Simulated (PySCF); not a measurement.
Static polarisabilities and like-pair C6 coefficients by linear response at CAM-B3LYP/def2-SVPD (PySCF, frozen core in the response, non-relativistic, gas phase), PBE0-D3(BJ)/def2-SVP geometries, one conformer each; atomic units unless stated. Spin–orbit coupling is left out although an atom past zinc is present.

```tsv
label	species	α	C6
P	`C/C=C/[Se]C`	80.9	2353
Q	`C/C=C\[Se]C`	81.2	2365
R	`OC1=CC=CC=C1Cl`	86.5	2856
S	`O=C(O)O`	25.7	341.2
T	`C=C[Se]CC`	78.7	2283
U	`FCc1ccc(Cl)o1`	75.9	2360
```

Problem. Estimate the unlike-pair coefficients by the rule C6(AB) = 2·C6(AA)·C6(BB) / [C6(AA)·αB/αA + C6(BB)·αA/αB], and compare with the geometric mean, for PQ, PS, PU, QT, QU, RS, RT and RU.

Solution. 
```tsv
pair	combination rule	geometric mean	ratio
PQ	2359	2359	1.000
PS	881.6	896	0.984
PU	2351	2356	0.998
QT	2324	2324	1.000
QU	2357	2362	0.998
RS	976	987.1	0.989
RT	2553	2553	1.000
RU	2594	2596	0.999
```

The rule is exact for one-pole polarisabilities and never exceeds the geometric mean; the two meet where both partners have the same effective excitation energy. These unlike-pair values are estimates, not computed integrals.

Time and hardware: 6 timed runs behind this (TDDFT CAM-B3LYP/def2-SVPD; inputs of 6 to 13 atoms) needed 26 to 71 s of wall time each (median 40 s), on one thread of various Arm Neoverse and Intel Xeon processors (where recorded). Some hosts were shared with other jobs.
